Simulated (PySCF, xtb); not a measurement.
C₂H₁₀Cl₂O₂Si₃, SMILES C[Si](C)(O[SiH3])O[SiH](Cl)Cl.

xtb 6.7.1 with GFN2-xTB at its own geometry gives an orbital gap of 5.59 eV and a dipole moment of 2.31 D.

The structure is a stationary point at B3LYP-D3(BJ)/def2-SVP. This is a generated structure with no PubChem entry under its InChIKey; it may be hypothetical. One conformer was computed; it need not be the lowest.

**Question.** What does B3LYP/def2-SVP in PySCF give? (An estimate is asked for; the answer gives what the named calculation found.)

**Answer.** gap 8.57 eV (levels -8.03 and 0.54 eV), dipole 1.14 D.
